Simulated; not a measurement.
Species: Bi4+. Configuration: [Kr] 4d10 4f14 5s2 5p5 5d10 6s1 7s1 (not the ground configuration). All-electron calculation, scalar-relativistic Kohn-Sham, PBEsol, spin-polarised, spherical densities, point nucleus; open shells are filled with parallel spins first (spin-orbit coupling, left out, can overturn this in heavy ions). Program: a radial shooting solver on a logarithmic mesh with Libxc functionals.

Normalised radial functions P(r) = r R(r), r in bohr:

r,5p up,5p down,6s up
0.002112,0.0107,0.0107,0.0707
0.003385,0.0229,0.0229,0.0898
0.005384,0.0474,0.0474,0.1032
0.008632,0.0954,0.0954,0.0976
0.01373,0.1754,0.1755,0.0533
0.02201,0.2811,0.2811,-0.0426
0.035,0.3339,0.3340,-0.1446
0.05612,0.1651,0.1651,-0.1204
0.08925,-0.2702,-0.2703,0.1074
0.1431,-0.4292,-0.4292,0.2049
0.2276,0.2883,0.2885,-0.1797
0.3648,0.5996,0.5995,-0.2073
0.5802,-0.6063,-0.6073,0.4257
0.9302,-1.2041,-1.2043,0.0897
1.479,-0.5037,-0.5030,-0.8098
2.372,-0.0540,-0.0536,-0.6325
3.772,-0.0010,-0.0010,-0.1223
6.048,0.0000,0.0000,-0.0035
9.618,0.0000,0.0000,0.0000

5p up: eigenvalue -148.98 eV, 3 radial nodes at r = 0.0683, 0.197, 0.476 bohr, <r> = 0.937 bohr, 90 % of the charge inside 1.35 bohr. 5p down: eigenvalue -147.80 eV, 3 radial nodes at r = 0.0683, 0.197, 0.476 bohr, <r> = 0.937 bohr, 90 % of the charge inside 1.34 bohr. 6s up: eigenvalue -57.685 eV, 5 radial nodes at r = 0.0183, 0.0740, 0.190, 0.426, 0.970 bohr, <r> = 1.87 bohr, 90 % of the charge inside 2.65 bohr.

The calculation behind this took 0.39 s of wall time on one thread (processor not recorded).
